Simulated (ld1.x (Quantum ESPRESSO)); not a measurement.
Building the ultrasoft potential for W (revPBE, scalar-relativistic).

```json
{"Element": "W", "Generator": "ld1.x (Quantum ESPRESSO) 7.5", "Type": "ultrasoft", "Functional": "revPBE", "Relativity": "scalar-relativistic", "Frozen core": "[Kr] 4d10 4f14", "Valence charge": "14", "Reference configuration": "5s2 5p6 5d4.5 6s1.5 6p0", "Partial waves": "5s (bound): rcut 1.35, rcutus 1.75 bohr; 6s (bound): rcut 1.35, rcutus 1.75 bohr; 5p (bound): rcut 1.90, rcutus 2.20 bohr; 6p (bound, empty): rcut 1.90, rcutus 2.20 bohr; 5d (bound): rcut 2.20, rcutus 2.80 bohr; 5d channel at 3.65 Ry: rcut 2.20, rcutus 2.80 bohr", "Local potential": "all-electron potential smoothed inside 1.35 bohr (lloc = -1)", "Core correction": "a·sin(br)/r model core inside 1.50 bohr", "Augmentation charge": "PSQ, inside the norm-conserving radii"}
```

All-electron outer shells of the reference configuration (revPBE, scalar-relativistic, ld1.x):

```csv
shell,level (eV),outermost node (bohr),outermost maximum (bohr)
4d,-237.37,0.22,0.45
5s,-78.00,0.53,0.96
5p,-42.21,0.57,1.09
4f,-32.12,–,0.43
6s,-5.35,1.28,2.67
5d,-3.81,0.63,1.50
6p,-1.21,1.54,3.84
```

What the tests gave:

```
Configuration tests                       : test run stopped at test 3 of 7 (negative rho)
Lowest eigenvalue of the overlap operator : -0.33 (p channel); it is negative, so in a basis up to 400 Ry S is not positive definite and the file is unfit for use
Density cutoff estimated by the generator : 187 Ry
```

The ghost test of this file was not conclusive. Its overlap operator is not positive definite in a basis up to 400 Ry (lowest eigenvalue p -0.33), so the file is unfit for use: the generalised eigenproblem breaks down once the basis is large enough, and its test numbers describe a broken file.

Generation and tests took about 3.8 s on one core of a shared server CPU.
